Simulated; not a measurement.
```yaml
crystal:
  periodic: [false, false, false]
  atoms:
    - {symbol: C, position_ang: [-1.060680, -0.756148, 2.177938]}
    - {symbol: N, position_ang: [-0.017216, -0.548138, 1.240192]}
    - {symbol: Mo, position_ang: [0.879997, 0.218399, -0.022888]}
    - {symbol: O, position_ang: [2.544623, 0.790018, 0.715034]}
    - {symbol: N, position_ang: [0.004918, 1.597019, -0.587766]}
    - {symbol: C, position_ang: [-1.025484, 2.552770, -0.770394]}
    - {symbol: O, position_ang: [1.062918, -1.001243, -1.446471]}
    - {symbol: C, position_ang: [0.726305, -2.349670, -1.604562]}
    - {symbol: H, position_ang: [-1.865743, -0.021725, 2.062870]}
    - {symbol: H, position_ang: [-0.674290, -0.687215, 3.200841]}
    - {symbol: H, position_ang: [-1.491051, -1.755680, 2.051747]}
    - {symbol: H, position_ang: [2.873115, 1.661645, 0.485501]}
    - {symbol: H, position_ang: [-1.836263, 2.421054, -0.045012]}
    - {symbol: H, position_ang: [-1.449785, 2.475732, -1.777827]}
    - {symbol: H, position_ang: [-0.628247, 3.567167, -0.652890]}
    - {symbol: H, position_ang: [-0.150390, -2.445916, -2.254496]}
    - {symbol: H, position_ang: [0.506880, -2.830444, -0.644899]}
    - {symbol: H, position_ang: [1.562794, -2.876123, -2.075117]}
basis:
  gaussian: {orbitals: def2-SVPD, fitting: {mean_field: cc-pVTZ-jkfit}}
hamiltonian: {xc: {name: PBE0-DH}, pseudopotentials: {relativity: scalar}}
scf: {lower_state_search: light}
output: {forces: true}
```

```sh
$ dft run in.yaml --threads 4 --pin off --events-out ev --progress --plain --max-ram 66560MiB --backend cpu
```

**Question.** How does the program answer? (Best estimate.)

**Answer.** Computed: The program refused the input.
```
Functional definition: PBE0-DH
Error: <dir> the basis set cc-pVTZ-JKFIT has no functions for Mo
```
